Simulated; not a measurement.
Program: an electronic-structure code.

The input (input.yaml):

```yaml
crystal:
  periodic: [false, false, false]
  atoms:
    - { symbol: F, position_ang: [-0.608092, -1.380144, 2.438653] }
    - { symbol: C, position_ang: [0.349006, -1.270828, 1.403596] }
    - { symbol: Si, position_ang: [0.011231, 0.165197, 0.194005] }
    - { symbol: Al, position_ang: [-0.146383, 2.324707, 0.898052] }
    - { symbol: C, position_ang: [-0.902102, -0.427102, -1.298521] }
    - { symbol: C, position_ang: [0.623807, -0.261147, -1.495707] }
    - { symbol: H, position_ang: [1.357641, -1.157895, 1.859081] }
    - { symbol: H, position_ang: [0.379411, -2.222203, 0.829197] }
    - { symbol: H, position_ang: [0.085711, 2.664111, 2.33434] }
    - { symbol: H, position_ang: [-0.474893, 3.390213, -0.096488] }
    - { symbol: H, position_ang: [-1.275565, -1.451486, -1.334342] }
    - { symbol: H, position_ang: [-1.534269, 0.256396, -1.867403] }
    - { symbol: H, position_ang: [0.935818, 0.524601, -2.185529] }
    - { symbol: H, position_ang: [1.185679, -1.183521, -1.650333] }
basis:
  gaussian: { orbitals: STO-3G }
hamiltonian:
  xc: cam_b3lyp
  dispersion: d4
neb:
  order_check: false
  images: 9
  f_tol: 0.05
  max_iterations: 8
  final_atoms:
    - { symbol: F, position_ang: [0.33038697, -2.50136547, 0.81341342] }
    - { symbol: C, position_ang: [0.34798622, -1.2313646, 1.43126043] }
    - { symbol: Si, position_ang: [0.02531622, 0.18860657, 0.19729652] }
    - { symbol: Al, position_ang: [0.01819783, 2.36674049, 0.85589033] }
    - { symbol: C, position_ang: [-0.99998334, -0.40653863, -1.21668481] }
    - { symbol: C, position_ang: [0.51815438, -0.31631103, -1.50750289] }
    - { symbol: H, position_ang: [-0.4116367, -1.21094477, 2.24442554] }
    - { symbol: H, position_ang: [1.32954819, -1.08444154, 1.9348163] }
    - { symbol: H, position_ang: [0.26366321, 2.71042366, 2.28925054] }
    - { symbol: H, position_ang: [-0.23282821, 3.43655631, -0.15584363] }
    - { symbol: H, position_ang: [-1.41230001, -1.41622932, -1.18748141] }
    - { symbol: H, position_ang: [-1.63818258, 0.28184222, -1.77288946] }
    - { symbol: H, position_ang: [0.82455757, 0.42613831, -2.24600039] }
    - { symbol: H, position_ang: [1.02412023, -1.2722132, -1.65134948] }
  initial_path: idpp
  optimiser: cg
```

Launched with:

```bash
$ dft run input.yaml --threads 1 --pin off --max-ram 2048MiB --backend cpu --events-out ev --progress --plain --runs-dir out
```

Task: Does this input run?

Result: The program refused the input.

```
Error: YAML parse error: error: line 44 column 14: unknown variant `cg`, expected one of quadratic_models, fire, lbfgs
  --> <input>:44:14
   |
42 |     - { symbol: H, position_ang: [1.02412023, -1.2722132, -1.65134948] }
43 |   initial_path: idpp
44 |   optimiser: cg
   |              ^ unknown variant `cg`, expected one of quadratic_models, fire, lbfgs
```

The CAM-B3LYP-D4/STO-3G path search behind this (14 atoms in its input) lasted 0.03 s of wall time on one thread of Intel Xeon Platinum 8259CL (Skylake/Cascade Lake). The host was shared with other jobs. The program was a development build.
